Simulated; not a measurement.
H$_{5}$AsFInO$_{2}$ (SMILES [AsH3].[OH][In]([OH])[F]), singlet, at a GFN2-xTB geometry (such geometries of metal compounds can be far from the true shape) (all electrons, no relativity), with bond 4-3 at 1.8 times its length; SC-NEVPT2/STO-3G, CASSCF(6,4).

The input:
Input:
```yaml
crystal:
  periodic: [false, false, false]
  atoms:
    - {symbol: In, position_ang: [-0.00593679, 0.50152686, 0.71054819]}
    - {symbol: F, position_ang: [1.49524792, 1.63871232, 1.27449918]}
    - {symbol: O, position_ang: [-0.26889494, -1.07252953, 1.80185567]}
    - {symbol: H, position_ang: [0.70779318, -1.04778282, 3.21884278]}
    - {symbol: O, position_ang: [-1.27047197, 1.37881009, -0.47439775]}
    - {symbol: H, position_ang: [-1.20723439, 2.33257185, -0.48677765]}
    - {symbol: As, position_ang: [0.03781984, -1.16127802, -1.58981227]}
    - {symbol: H, position_ang: [0.42347079, -2.51550466, -2.13844284]}
    - {symbol: H, position_ang: [-0.21365577, -0.63545810, -2.96954443]}
    - {symbol: H, position_ang: [-1.37573774, -1.57412423, -1.43751791]}
basis:
  gaussian:
    orbitals: STO-3G
magnetization: {spin_polarized: false}
correlation: {method: sc_nevpt2, electrons: all, active_space: {window: {electrons: 6, orbitals: 4}}}
```

It wrote (shortened):

```
Functional definition: HF
844 factors; integrals over basis functions are off by at most 5.2e-5 eV
mean field evaluation 1: about -221508.8872 eV, gradient 3.9e1 eV
mean field evaluation 2: about -221508.9567 eV, gradient 3.9e1 eV
mean field evaluation 4: about -221516.7487 eV, gradient 4.4e0 eV
mean field evaluation 8: about -221516.8533 eV, gradient 9.3e-2 eV
mean field -221516.85337142 eV, -8140.5942118835 hartree, gradient 1.5e-6 eV, S^2 0.000000; 0 other end points of the search recorded, 0 dependent functions left out; unrestricted orbitals would lower it
reference -221516.85337142 eV, -8140.5942118835 hartree; 56, 56 occupied and 9, 9 virtual orbitals, 844 factors
state -221519.90911605 eV, -8140.7065084277 hartree
state -221519.90911605 eV, -8140.7065084277 hartree; corrected -221523.61595062 eV, -8140.8427320855 hartree
Total energy: -221523.61595062 eV, -8140.8427320855 hartree
```
